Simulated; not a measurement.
A set of 12 reactions (ligand exchange), with CCSD(T)/CBS values in kJ/mol:

| reaction | ΔE |
| --- | --- |
| `O[Si](F)(Cl)[TeH]` + NH₃ → `N[Si](O)(F)Cl` + H₂Te | -19.6 |
| `[SiH3]C1=C[SiH2]O1` + `[NH2][Mg][OH]` → `[NH2][Mg][O][SiH3]` + `C1=C[SiH2]O1` | -123.4 |
| `[SiH3][O][Sc]([Cl])[Cl]` + `O[SiH3]` → `[SiH3][O][Sc]([Cl])[O][SiH3]` + HCl | 11.6 |
| `C=C[Si@@H](OC)O[Si@H](F)OC` + NH₃ → `C=C[SiH](N)OC` + `CO[SiH](O)F` | 74.2 |
| `C[SiH](C)CO` + HI → `C[SiH](C)I` + CH₃OH | -120.2 |
| `COB([SiH3])Cl` + CH₃OH → `COB(Cl)OC` + SiH₄ | -142.9 |
| `[AlH2][CH]([AlH2])[GeH3]` + `CCN` → `CC[NH][GeH3]` + `[AlH2][CH2][AlH2]` | 8.2 |
| `BN(C)CF` + `C[SiH](O)F` → `BO[SiH](C)F` + `CNCF` | 8.7 |
| `C=[N][AlH][SH]` + CH₃OH → `C[O][AlH][SH]` + `C=N` | -63.3 |
| `N[SiH](F)[Si](N)(O)O` + H–F → `N[Si](O)(O)F` + `N[SiH2]F` | -180.1 |
| `C[O][Ge][S]C` + HCl → `C[S][Ge][Cl]` + CH₃OH | -40.2 |
| `C=[CH][AlH2]` + `[AlH2][SH]` → `[AlH2][S][AlH2]` + `C=C` | -118.3 |

Program: an electronic-structure code. Geometries: PBE0-D4/def2-TZVP. ΔE: electronic, gas phase. CCSD(T)/CBS is the MP2 limit (def2-TZVPP, def2-QZVPP) plus CCSD(T) − MP2 in def2-TZVPP, frozen cores. This one scheme is used for every species. Functionals use def2-TZVPP. B3LYP here is the variant with VWN-RPA as its local correlation; programs differ in this. def2 core potentials past Kr. For Ge, I, Mg, Sc, Te outer-core shells are correlated without core-valence functions, which leaves a few kJ/mol of doubt a bond. Scalar relativity is left out up to krypton. Each species was taken in one conformer, which may not be the lowest.

Task: Give the mean, mean absolute and largest difference (level minus CCSD(T)/CBS, kJ/mol) for: PBE-D4, B3LYP-D4, ωB97X-V, ωB97M-V, PBE, r2SCAN, PBE0, B3LYP, SCS-MP2/def2-TZVPP, CCSD/def2-TZVPP, CCSD(T)/def2-TZVPP, MP2/def2-QZVPP, MP2/CBS(def2), CCSD/CBS(def2). (Best estimate.)

Result: The calculation gave: 
| level | mean | mean absolute | largest |
| --- | --- | --- | --- |
| PBE-D4 | 6.9 | 9.3 | 28.8 |
| B3LYP-D4 | 0.7 | 4.5 | -7.9 |
| ωB97X-V | -0.1 | 3.4 | 6.8 |
| ωB97M-V | -0.8 | 4.2 | -7.4 |
| PBE | 4.6 | 9.5 | 20.0 |
| r2SCAN | -0.5 | 3.6 | 9.0 |
| PBE0 | 1.2 | 5.8 | -14.8 |
| B3LYP | -3.0 | 6.9 | -12.1 |
| SCS-MP2/def2-TZVPP | -2.8 | 4.4 | -12.0 |
| CCSD/def2-TZVPP | -2.0 | 4.9 | -12.8 |
| CCSD(T)/def2-TZVPP | -0.1 | 3.4 | 8.9 |
| MP2/def2-QZVPP | -1.1 | 2.8 | -8.4 |
| MP2/CBS(def2) | -0.9 | 3.1 | -12.0 |
| CCSD/CBS(def2) | -2.0 | 2.0 | -6.2 |

The largest T1 diagnostic in the set is 0.015, for `C[O][Ge][S]C` (customary mark 0.02).

CCSD(T)/CBS is a level of theory with its own doubt, and the functionals carry their triple-zeta basis error, so these figures describe this set and don't rank the functionals.

Wall-clock times of runs on species here (2 to 21 atoms): PBE-D4/def2-TZVPP single point (43 runs), 0.2 to 20 s each on 2 to 4 threads, plus one NVIDIA H100 GPU for 4 of the runs; B97M-V/def2-TZVPP single point (37 runs), 0.45 to 49 s each on 2 to 4 threads, plus one NVIDIA H100 GPU for 2 of the runs; MP2/def2-QZVPP single point (33 runs), 2.5 to 45 s each on 2 to 4 threads, plus one NVIDIA H100 GPU for 5 of the runs; PBE0-D4/def2-TZVP vibrational analysis (36 runs), 1.2 s to 4.3 min each on 2 to 4 threads, plus one NVIDIA H100 GPU for 2 of the runs. They ran on various AMD EPYC, Arm Neoverse and Intel Xeon processors (where recorded). Some hosts and some GPUs were shared, and the program was a development build.
